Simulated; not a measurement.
Reactions of `CC=C1C[Se]1`.

Gas-phase electronic energies from the program, PBE0-D4/def2-TZVP geometries. CCSD(T)/CBS adds triple-zeta CCSD(T) − MP2 to the extrapolated MP2 energy (def2 sets, frozen cores). This one scheme is used for every species, atoms too. Double bonds are as drawn, so ΔE can hold a change between cis and trans. Functionals use def2-TZVPP. Open shells (•) are unrestricted, without spin–orbit coupling. Spin–orbit coupling would lower the free atoms: a little for C; clearly for Se. Elements past krypton have def2 core potentials. For In, Se outer-core shells are correlated without core-valence functions, so the limit isn't a true one: a few kJ/mol of doubt a bond, and 10 to 20 or more in all where bonds break to atoms. Scalar relativity is left out up to krypton.

```json
{"reaction": "`C/C=C1/C[Se]1` → 4 C• + 6 H• + Se•", "CCSD(T)/CBS(def2) (kJ/mol)": "4395"}
{"reaction": "`C/C=C1/C[Se]1` + H₂ → `C=C1C[Se]1` + CH₄", "CCSD(T)/CBS(def2) (kJ/mol)": "-54"}
{"reaction": "`C/C=C1/C[Se]1` → `C=C1C[Se]1` + `[CH2]` (triplet)", "CCSD(T)/CBS(def2) (kJ/mol)": "449"}
{"reaction": "`C/C=C1/C[Se]1` + `[OH][InH2]` → `C[O][InH2]` + `C=C1C[Se]1`", "CCSD(T)/CBS(def2) (kJ/mol)": "76"}
{"reaction": "`C/C=C1/C[Se]1` + SiH₄ → `[SiH3]/C=C1\\C[Se]1` + CH₄", "CCSD(T)/CBS(def2) (kJ/mol)": "?"}
```

Task: Fill in the missing values. (Best estimate.)

Result: The calculation gave: `C/C=C1/C[Se]1` + SiH₄ → `[SiH3]/C=C1\C[Se]1` + CH₄: -44.2 kJ/mol.

Largest T1 diagnostic: 0.017, for `[OH][InH2]`.

Wall times of runs on species here (2 to 11 atoms): PBE0-D4/def2-TZVPP single point (9 runs), 0.05 to 3.9 s each; PBE0-D4/def2-TZVP relaxation (9 runs), 0.15 to 37 s each; PBE0-D4/def2-TZVP vibrational analysis (7 runs), 0.15 s to 2.6 min each; CCSD(T)/def2-TZVPP single point (9 runs), 0.1 s to 4.8 min each. They ran on 2 to 4 threads of various AMD EPYC and Arm Neoverse processors (where recorded). Some hosts were shared, so the times are rough. The program was a development build.
